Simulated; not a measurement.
Consider the formal exchange of groups at the Al–S bond: `[SH][Al]([SH])[Cl]` + `C=NCF` → `[F][Al]([SH])[Cl]` + `C=NCS`.

Program: an electronic-structure code. Geometries: PBE0-D4/def2-TZVP. ΔE: electronic, gas phase. CBS: MP2 limit from def2 TZ/QZ plus the TZ coupled-cluster correction, frozen cores. Functionals use def2-TZVPP. B3LYP here is the variant with VWN-RPA as its local correlation; programs differ in this. HSE06 is defined as in plane-wave codes. One conformer a species, not always the lowest.

| level | ΔE (kcal/mol) | difference from CCSD(T)/CBS |
| --- | --- | --- |
| LDA (SPW92) | -14.5 | 4.8 |
| revPBE-D4 | -16.5 | 2.8 |
| B97M-V | -16.8 | 2.5 |
| r2SCAN0-D4 | -16.3 | 3.0 |
| CAM-B3LYP-D4 | -17.4 | 1.9 |
| ωB97X-V | -16.6 | 2.7 |
| r2SCAN | -16.2 | 3.1 |
| PBE0 | -15.5 | 3.8 |
| B3LYP | -17.4 | 1.9 |
| HSE06 | -15.4 | 3.9 |
| CAM-B3LYP | -17.5 | 1.8 |
| CCSD(T)/def2-SVP | -16.1 | 3.2 |
| HF/def2-TZVPP | -16.3 | 3.0 |
| CCSD(T)/def2-TZVPP | -18.4 | 0.9 |
| MP2/def2-QZVPP | -21.2 | -1.9 |
| CCSD/CBS(def2) | -19.3 | 0.0 |
| CCSD(T)/CBS | -19.3 | 0 |

Largest T1 diagnostic among the species: 0.012.

Leaving LDA and LC-ωPBE aside and taking each functional with its dispersion term where it has one, the values, not all of them listed here, spread over 3.1 kcal/mol, from B2PLYP to HSE06-D4. LDA lies +0.9 kcal/mol from PBE without D4. At CCSD(T), def2-SVP lies +3.2 kcal/mol from the extrapolated value and def2-TZVPP +0.9 kcal/mol. In def2-TZVPP, CCSD(T) changes the Hartree–Fock value by −2.1 kcal/mol (the triples alone add +0.0 kcal/mol) and MP2 changes it by −4.0 kcal/mol.

CCSD(T)/CBS has its own doubt, a few kJ/mol and more with outer-core shells, so smaller differences from it don't rank the levels.

Wall-clock times of runs on species here (5 to 9 atoms): CCSD(T)/def2-SVP single point (4 runs), 1.3 to 2.5 s each; PBE-D4/def2-TZVPP single point (4 runs), 1.6 to 3.1 s each; B3LYP-D4/def2-TZVPP single point (4 runs), 2.1 to 6.5 s each; r2SCAN0-D4/def2-TZVPP single point (4 runs), 3.4 to 8 s each; MP2/def2-QZVPP single point (4 runs), 11 to 19 s each; PBE0-D4/def2-TZVP vibrational analysis (4 runs), 66 s to 1.8 min each. They ran on 2 threads of Arm Neoverse V2 (where recorded). Some hosts were shared, so the times are rough. The program was a development build.
